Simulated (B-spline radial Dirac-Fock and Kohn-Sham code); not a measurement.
Model: multi-electron Dirac-Fock with separately optimised hole states, Breit and Lamb-shift corrections added in first order. Program: a radial atomic solver. Free neutral atoms.

Q: Order these X-ray lines by photon energy, lowest first.
A. Dy Kα1
B. W Kα2
C. Os Kβ2'
D. Yb Kβ3
E. Hf Kβ3
F. Er Kα2

A: A (45995.8 eV), F (48218.4 eV), B (57977.4 eV), D (59151.1 eV), E (62971.7 eV), C (73392.3 eV).

Q: Order these X-ray lines by photon energy, lowest first.
A. Cl Lη
B. Zr Mζ2
C. Pd Mζ2
D. K Lβ6
E. Mo Mζ1
F. P Lℓ

A: F (119.9 eV), B (151.8 eV), A (182.1 eV), E (190.7 eV), C (281.5 eV), D (296.3 eV).

Q: Order these X-ray lines by photon energy, lowest first.
A. Ra Lβ3
B. Pa Lβ6
C. Rn Lβ4
D. Cf Lα1
E. Lr Lη
F. Fr Lη

A: F (13246.0 eV), C (13897.3 eV), B (15338.7 eV), A (15446.9 eV), D (15656.4 eV), E (21168.1 eV).

Values without a named source are computed, but for edge energies of neutral atoms, which are taken from tables.
